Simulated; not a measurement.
Values are calculated unless marked as measured or tabulated.
Effect of the nuclear size on neutral moscovium, [Rn] 5f14 6d10 7s2 7p3. Level of theory: Dirac Kohn-Sham, relativistic LDA (MacDonald-Vosko exchange, VWN5 correlation), spin-unpolarised, spherical densities, finite nucleus; open shells are shared between the two j in proportion to 2j + 1; Fermi nuclear charge, rms radius 6.1 fm (a radial shooting solver on a logarithmic mesh with Libxc functionals). The rms radius is varied about that value; shifts are against it.

rms radius (fm),total energy shift (eV),density at nucleus (e/bohr^3),1s1/2 shift (meV),2s1/2 shift (meV),6s1/2 shift (meV),6p1/2 shift (meV),7s1/2 shift (meV),7p1/2 shift (meV),7p3/2 shift (meV)
5.066,-1150,5.414e+07,-400000,-88500,-481,-74.6,-68.2,-4.83,3.28
5.6458,-508,4.861e+07,-177000,-39000,-212,-33.1,-30.1,-2.14,1.45
6.1036,0,4.498e+07,0.000,0.000,0.000,0.000,0.000,0.000,0.000
6.6956,658,4.102e+07,229000,50500,274,43.0,38.8,2.80,-1.88
7.4037,1450,3.71e+07,503000,111000,601,94.9,85.1,6.17,-4.14

Slopes of the eigenvalues against <r^2> in GHz/fm^2, as finite differences over the two radii next to the reference (eigenvalue slopes, not the field-shift constants of lines): 1s1/2 7570000, 2s1/2 1670000, 6s1/2 9070, 6p1/2 1420, 7s1/2 1290, 7p1/2 92.2, 7p3/2 -62.2.

Cost: 5 timed runs behind this needed 0.23 s of wall time each, on one thread (processor not recorded).
